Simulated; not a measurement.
A set of 12 reactions (carbene extrusion), with CCSD(T)/CBS values in kJ/mol:

```csv
reaction,ΔE
`CC(F)(F)CC(F)F` → `CC(F)(F)CF` + `[CH]F`,421.7
`CN=C(F)F` → `[CH2]` (triplet) + `N=C(F)F`,408.5
`CO[Si](C)(N)Br` → `[CH2]` (triplet) + `CO[SiH](N)Br`,492.2
`CSc1ccccc1` → `[CH2]` (triplet) + `Sc1ccccc1`,434.4
`FC(Cl)C(F)(F)F` → `FC(F)(F)Cl` + `[CH]F`,380.5
`[CH3][AlH][S]C` → `C[S][AlH2]` + `[CH2]` (triplet),479.8
`C=C=C[SiH2]C` → `C=C=C[SiH3]` + `[CH2]` (triplet),481.2
`CCB(Cl)Br` → `CB(Cl)Br` + `[CH2]` (triplet),429.4
`[CH3][Al-]([CH3])([CH3])[OH2+]` → `[CH2]` (triplet) + `[CH3][AlH-]([CH3])[OH2+]`,474.9
`[SiH3][CH2][AlH][CH2]Cl` → `[SiH3][CH2][AlH][Cl]` + `[CH2]` (triplet),246.7
`CO[SiH](Br)OC` → `[CH2]` (triplet) + `CO[SiH](O)Br`,376.2
`CO[Si](C)(N)Br` → `[CH2]` (triplet) + `C[Si](N)(O)Br`,380.6
```

Gas-phase electronic energies from the program, PBE0-D4/def2-TZVP geometries. CCSD(T)/CBS is the MP2 limit (def2-TZVPP, def2-QZVPP) plus CCSD(T) − MP2 in def2-TZVPP, frozen cores. This one scheme is used for every species. DFT in def2-TZVPP. B3LYP here is the variant with VWN-RPA as its local correlation; programs differ in this. Triplets are unrestricted, without spin–orbit coupling. For Br outer-core shells are correlated without core-valence functions, which leaves a few kJ/mol of doubt a bond. Scalar relativity is left out up to krypton. One conformer a species, not always the lowest. Close contacts that the SMILES don't draw, and that count in the energies: Cl···Al 2.48 Å in `[SiH3][CH2][AlH][CH2]Cl`.

Task: Give the mean, mean absolute and largest difference (level minus CCSD(T)/CBS, kJ/mol) for: PBE-D4, B3LYP-D4, ωB97M-V, B2PLYP, PBE, r2SCAN, B3LYP, HF/def2-TZVPP, CCSD/def2-TZVPP, CCSD(T)/def2-TZVPP, HF/def2-QZVPP, MP2/def2-QZVPP, SCS-MP2/def2-QZVPP, HF/CBS(def2). (An estimate is asked.)

Result: Computed: 
| level | mean | mean absolute | largest |
| --- | --- | --- | --- |
| PBE-D4 | 8.5 | 8.5 | 18.4 |
| B3LYP-D4 | -5.7 | 5.7 | -9.5 |
| ωB97M-V | 2.6 | 3.2 | 5.9 |
| B2PLYP | -9.0 | 9.0 | -12.5 |
| PBE | 1.4 | 3.1 | 10.8 |
| r2SCAN | -16.0 | 22.4 | -26.9 |
| B3LYP | -17.0 | 17.0 | -21.9 |
| HF/def2-TZVPP | -133.2 | 133.2 | -166.2 |
| CCSD/def2-TZVPP | -20.8 | 20.8 | -26.3 |
| CCSD(T)/def2-TZVPP | -10.4 | 10.4 | -13.0 |
| HF/def2-QZVPP | -133.2 | 133.2 | -166.0 |
| MP2/def2-QZVPP | 10.5 | 10.5 | 26.5 |
| SCS-MP2/def2-QZVPP | 8.3 | 8.3 | 11.1 |
| HF/CBS(def2) | -133.2 | 133.2 | -166.0 |

The largest T1 diagnostic in the set is 0.018, for `[CH]F` (customary mark 0.02).

CCSD(T)/CBS is a level of theory with its own doubt, and the functionals carry their triple-zeta basis error, so these figures describe this set and don't rank the functionals.

Wall-clock times of runs on species here (3 to 16 atoms): PBE-D4/def2-TZVPP single point (25 runs), 0.5 to 14 s each on 2 to 8 threads, plus one NVIDIA H100 GPU for 5 of the runs; B97M-V/def2-TZVPP single point (17 runs), 1.1 to 16 s each on 2 to 8 threads, plus one NVIDIA H100 GPU for 2 of the runs; MP2/def2-QZVPP single point (21 runs), 3.9 to 47 s each on 2 to 8 threads, plus one NVIDIA H100 GPU for 8 of the runs; PBE0-D4/def2-TZVP vibrational analysis (17 runs), 1.9 s to 5.2 min each on 2 to 8 threads, plus one NVIDIA H100 GPU for 3 of the runs. They ran on various AMD EPYC, Arm Neoverse and Intel Xeon processors (where recorded). Some hosts and some GPUs were shared, and the program was a development build.
